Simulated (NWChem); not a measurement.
CH5BCl2O; SMILES of its parts CB(Cl)Cl.O

```xyz
10

B     -0.3058     0.1315     0.0000
Cl     0.7160     0.1102    -1.5357
Cl     0.7160     0.1102     1.5357
C     -1.5368     1.1138     0.0000
H     -2.1657     0.9802     0.8941
H     -2.1657     0.9802    -0.8941
H     -1.1790     2.1550     0.0000
O     -0.8918    -1.4396     0.0000
H     -0.4742    -1.8436     0.7817
H     -0.4742    -1.8436    -0.7817
```
Atoms are numbered in this order, from 1.

Results from NWChem. Coordinates come from a PBE0/def2-SVP optimisation. Level r2SCAN/def2-SVP: energy and gradient on several grids; changes count from the extra-fine grid, which is no exact limit either.

### Question
Which is the coarsest grid (fine; xcoarse; xfine; medium; coarse) from which on the energy stays within 50 μHa and each gradient component within 100 μHa/bohr of xfine?

### Answer
fine.
```
grid     size of the energy change (μHa)  largest change of a gradient component (μHa/bohr)  time, medium = 1 (rough)
-------  -------------------------------  -------------------------------------------------  ------------------------
xcoarse                             4000                                               4000                   about 1
coarse                               400                                                200                   about 1
medium                               200                                                 60                   about 1
fine                                < 10                                               < 30                   about 1
xfine                               < 10                                               < 30                         2
```
